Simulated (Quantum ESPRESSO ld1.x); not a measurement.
Q: All-electron atom: Fm25+ in [Xe] 4f14 5d7. Calculated with ld1.x of Quantum ESPRESSO 7.5: Dirac Kohn-Sham, PBEsol, spin-unpolarised, spherical densities, point nucleus; open shells are shared between the two j in proportion to 2j + 1.

Spin-orbit splittings of the eigenvalues, e(l+1/2) - e(l-1/2), with zeta = 2 splitting/(2l+1) and mean radii in bohr:

shell  occ.  splitting (eV)  zeta (eV)  <r> j=l-1/2  <r> j=l+1/2
2p        6            5853       3902      0.03949      0.05089
3p        6            1380      919.8       0.1208       0.1411
3d       10           264.7      105.9       0.1211       0.1269
4p        6           378.0      252.0       0.2750       0.3133
4d       10               ?          ?       0.3064       0.3172
4f       14           18.95      5.413       0.2983       0.3034
5p        6           109.5      72.97       0.5613       0.6260
5d        7           18.53      7.414       0.6564       0.6739

Estimate the 4d splitting.

A: 67.37 eV (zeta = 26.95 eV).

Cost: the calculation behind this took 0.79 s (wall time) on one thread (processor not recorded).
